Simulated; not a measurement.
Reactions of `B[SiH2]CCl`.

Isolated molecules relaxed with PBE0-D4/def2-TZVP; ΔE leaves out vibrations. CCSD(T)/CBS adds triple-zeta CCSD(T) − MP2 to the extrapolated MP2 energy (def2 sets, frozen cores). This one scheme is used for every species. def2 core potentials past Kr. For Br, In, Se outer-core shells are correlated without core-valence functions, which leaves a few kJ/mol of doubt a bond. Scalar relativity is left out up to krypton. One conformer a species, not always the lowest. Close contacts that the SMILES don't draw, and that count in the energies: Cl···B 2.22 Å in `B[SiH2]CCl`.

```json
{"reaction": "`B[SiH2]CCl` + `ClC1=C[SiH2]1` → `B[SiH2]Cl` + `ClCC1=C[SiH2]1`", "CCSD(T)/CBS(def2) (kJ/mol)": "-131"}
{"reaction": "`B[SiH2]CCl` + HBr → `ClC[SiH2]Br` + BH₃", "CCSD(T)/CBS(def2) (kJ/mol)": "?"}
{"reaction": "`B[SiH2]CCl` → `BCCl` + `[SiH2]`", "CCSD(T)/CBS(def2) (kJ/mol)": "204"}
{"reaction": "`B[SiH2]CCl` + `[SiH3][CH2][AlH][SiH3]` → `[BH2][AlH][CH2][SiH3]` + `[SiH3][SiH2]CCl`", "CCSD(T)/CBS(def2) (kJ/mol)": "11"}
{"reaction": "`B[SiH2]CCl` + H₂O → `O[SiH2]CCl` + BH₃", "CCSD(T)/CBS(def2) (kJ/mol)": "?"}
{"reaction": "`B[SiH2]CCl` → `BC[SiH2]Cl`", "CCSD(T)/CBS(def2) (kJ/mol)": "?"}
{"reaction": "`B[SiH2]CCl` + `C[CH]1[NH][AlH]1` → `B[SiH2][CH]1[NH][AlH]1` + `CCCl`", "CCSD(T)/CBS(def2) (kJ/mol)": "-15"}
{"reaction": "`B[SiH2]CCl` + `[InH3]` → `B[SiH2][InH2]` + `CCl`", "CCSD(T)/CBS(def2) (kJ/mol)": "-73"}
{"reaction": "`B[SiH2]CCl` + `CC[SiH3]` → `B[SiH2][SiH3]` + `CCCCl`", "CCSD(T)/CBS(def2) (kJ/mol)": "0"}
{"reaction": "`B[SiH2]CCl` + `F[SiH2][SeH]` → `ClC[SiH2][SeH]` + `B[SiH2]F`", "CCSD(T)/CBS(def2) (kJ/mol)": "4"}
```

(1) Fill in the missing values. (Best estimate.)

Largest T1 diagnostic: 0.015, for `B[SiH2][CH]1[NH][AlH]1`.

Results:

(1) The program gave: `B[SiH2]CCl` + HBr → `ClC[SiH2]Br` + BH₃: -112.2 kJ/mol; `B[SiH2]CCl` + H₂O → `O[SiH2]CCl` + BH₃: -109.9 kJ/mol; `B[SiH2]CCl` → `BC[SiH2]Cl`: -216.1 kJ/mol.

Wall-clock times of runs on species here (2 to 13 atoms): PBE0-D4/def2-TZVP relaxation (27 runs), 0.8 to 65 s each; PBE0-D4/def2-TZVP vibrational analysis (22 runs), 0.8 s to 3.5 min each. They ran on 2 to 4 threads of various AMD EPYC, Arm Neoverse and Intel Xeon processors (where recorded). Some hosts were shared with other jobs. The program was a development build.
